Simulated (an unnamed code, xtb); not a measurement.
One start, two levels: C2H9NSi (intended: SMILES C[SiH2]CN), torsions set: C1-Si2-C3-N4 = 180 deg, H5-C1-Si2-C3 = 60 deg, Si2-C3-N4-H12 = 0 deg.

```xyz
13

C     -1.6676     0.6754    -0.9739
Si     0.0079    -0.1140    -0.7352
C      0.5530     0.0628     1.0467
N      1.8608    -0.5532     1.2341
H     -1.6083     1.7527    -0.7159
H     -1.9792     0.5651    -2.0327
H     -2.4102     0.1774    -0.3175
H      0.9843     0.5558    -1.6066
H     -0.0649    -1.5392    -1.0889
H     -0.1986    -0.4138     1.7133
H      0.6135     1.1457     1.2862
H      2.1720    -0.9449     0.3155
H      1.7372    -1.3699     1.8751
```
Charge 0, spin multiplicity 1.

With GFN2-xTB in xtb 6.7.1 the first stationary point (minimum) lies 6.67 kcal/mol below the start; the intended bonds are there; point group Cs.

Q: What does PBE0/def2-TZVP, restricted in the unnamed code give from the same start?

A: The same connectivity: the first stationary point (minimum) lies 5.30 kcal/mol below the start; the intended bonds are there; point group Cs.
Distances (Å): C1–Si2 1.874, C1–H5 1.093, C1–H6 1.093, C1–H7 1.093, Si2–C3 1.891, Si2–H8 1.494, Si2–H9 1.494, C3–N4 1.468, C3–H10 1.095, C3–H11 1.095, N4–H12 1.013, N4–H13 1.013; angles (°): Si2–C1–H5 111.0, Si2–C1–H6 110.8, Si2–C1–H7 111.0, H5–C1–H6 107.9, H5–C1–H7 108.0, H6–C1–H7 107.9, C1–Si2–C3 114.0, C1–Si2–H8 110.0, C1–Si2–H9 110.0, C3–Si2–H8 107.8, C3–Si2–H9 107.8, H8–Si2–H9 106.9, Si2–C3–N4 114.5, Si2–C3–H10 110.0 (the first ones only). PBE0: Another start of this set ends 0.34 kcal/mol lower at this level (same bonds; that end against this one: another conformation, H–N–C–Si torsions 61/180° against 58/59°; C1). Bonds are judged by distance (1.2 times the sum of covalent radii, 1.32 for bridging hydrogen, 1.5 where pieces are held stiffly; atoms across a flat four-ring of two O, N, S or halogen bridges, and doubly bridged s-block atoms, are not joined).
